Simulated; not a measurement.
The structure below was handed to an optimiser as a first guess. SiCF6, start arrangement: direct bond, ends eclipsed.

```xyz
8

Si     0.0000     0.0000    -0.8901
C      0.0000     0.0000     0.9799
F      1.5787     0.0000    -1.4647
F     -0.7893     1.3672    -1.4647
F     -0.7893    -1.3672    -1.4647
F      1.2498     0.0000     1.4348
F     -0.6249     1.0824     1.4348
F     -0.6249    -1.0824     1.4348
```
Charge 0, spin multiplicity 1.

Problem. Where does a relaxation with PBE-D3(BJ)/def2-TZVP, restricted take it?

Solution. After 6 energy evaluations the energy has fallen by 50.2 kJ/mol and the network of the start is kept, and the end is three-dimensional, 7 bonds (1 C with 4 neighbours, 6 F with 1 neighbour, 1 Si with 4 neighbours), SMILES FC(F)(F)[Si](F)(F)F. The end point (C3v): probably a shallow saddle point (34i cm⁻¹; another run reaches a lower structure with the same bonds).

Final geometry:
Bond lengths (Å): Si1–C2 1.937, Si1–F3 1.585, Si1–F4 1.585, Si1–F5 1.585, C2–F6 1.359, C2–F7 1.359, C2–F8 1.359; angles (°): C2–Si1–F3 109.5, C2–Si1–F4 109.5, C2–Si1–F5 109.5, F3–Si1–F4 109.4, F3–Si1–F5 109.4, F4–Si1–F5 109.4, Si1–C2–F6 111.3, Si1–C2–F7 111.3, Si1–C2–F8 111.3, F6–C2–F7 107.6, F6–C2–F8 107.6, F7–C2–F8 107.6.

Another start of this set ends 4.90 kJ/mol lower at this level (three-dimensional, 7 bonds (1 C with 4 neighbours, 6 F with 1 neighbour, 1 Si with 4 neighbours); that end against this one: another conformation, F–C–Si–F torsions 60° against 0/120°; C3v). Bonds are judged by distance (1.2 times the sum of covalent radii, 1.32 for bridging hydrogen, 1.5 where pieces are held stiffly; atoms across a flat four-ring of two O, N, S or halogen bridges, and doubly bridged s-block atoms, are not joined).
